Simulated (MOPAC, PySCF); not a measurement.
C3H4O2, SMILES `O/C=C1\CO1` (H–O–C–C torsion 180°), neutral singlet in the gas phase. 

Cartesian coordinates (Å):
SMILES: C(=C1\OC1)/O
```xyz
9

O      1.7072     0.9971     0.1432
C      1.0071    -0.0394    -0.4389
C     -0.2488    -0.2717    -0.1262
C     -1.5045    -0.0930     0.5290
O     -1.2384    -1.1541    -0.4629
H      2.6004     1.0049    -0.2106
H      1.5208    -0.6592    -1.1628
H     -2.1946     0.6714     0.1883
H     -1.6492    -0.4561     1.5409
```
Charge 0, multiplicity 1.

All levels are single points at this geometry (B3LYP-D3(BJ)/def2-TZVP); Pople sets use spherical d functions. Orbital energies aren't observables, and empty levels follow the basis.

B3LYP/6-311+G** in PySCF gives dipole (D) = 1.35.

Question: Estimate the dipole (D) from each of these levels: B3LYP-D3(BJ)/def2-TZVP in PySCF; PBE-D3(BJ)/def2-TZVP in PySCF; BP86/6-31G* in PySCF; M06-2X/6-31G* in PySCF; SVWN5/6-31G* in PySCF; HF/3-21G in PySCF; HF/STO-3G in PySCF; PM3 in MOPAC.

Answer: 
```json
[
 {"level": "B3LYP-D3(BJ)/def2-TZVP in PySCF", "dipole (D)": "1.35"},
 {"level": "PBE-D3(BJ)/def2-TZVP in PySCF", "dipole (D)": "1.31"},
 {"level": "BP86/6-31G* in PySCF", "dipole (D)": "1.40"},
 {"level": "M06-2X/6-31G* in PySCF", "dipole (D)": "1.46"},
 {"level": "SVWN5/6-31G* in PySCF", "dipole (D)": "1.44"},
 {"level": "HF/3-21G in PySCF", "dipole (D)": "1.81"},
 {"level": "HF/STO-3G in PySCF", "dipole (D)": "1.28"},
 {"level": "PM3 in MOPAC", "dipole (D)": "1.36"}
]
```
